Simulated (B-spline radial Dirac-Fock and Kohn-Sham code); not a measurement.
## Scattering functions of Pa⁹⁺

System: protactinium as Pa⁹⁺ in the configuration [Xe] 4f14 5d10 6s2 6p2.

Model: relativistic Hartree-Fock (Dirac-Fock) wave functions, averaged over the configuration. Program: a radial finite-basis atomic code. f₀ is the Fourier transform of the spherical electron density, S the Waller-Hartree incoherent function, and s = sin θ/λ.

```
s (Å⁻¹)      f₀       S
      0  82.000   0.000
   0.09  80.324   1.615
   0.11  79.534   2.335
   0.13  78.617   3.139
   0.16  77.036   4.455
   0.19  75.256   5.840
   0.22  73.329   7.241
   0.27  69.928   9.521
   0.32  66.455  11.682
   0.38  62.387  14.122
   0.46  57.337  17.195
   0.55  52.274  20.494
   0.65  47.387  23.986
   0.78  42.032  28.230
   0.93  36.975  32.650
   1.12  31.788  37.359
   1.34  26.887  41.694
    1.6  22.258  45.938
   1.91  18.286  50.349
   2.28  15.346  54.960
   2.73  13.184  59.633
   3.26  11.182  63.769
    3.9   8.949  67.265
```

f₀ starts at the number of electrons, 82, and has fallen to half at s ≈ 0.81 Å⁻¹. The sum of ⟨r²⟩ over the electrons is 28.97 bohr².

Values without a named source are computed, but for edge energies of neutral atoms, which are taken from tables.
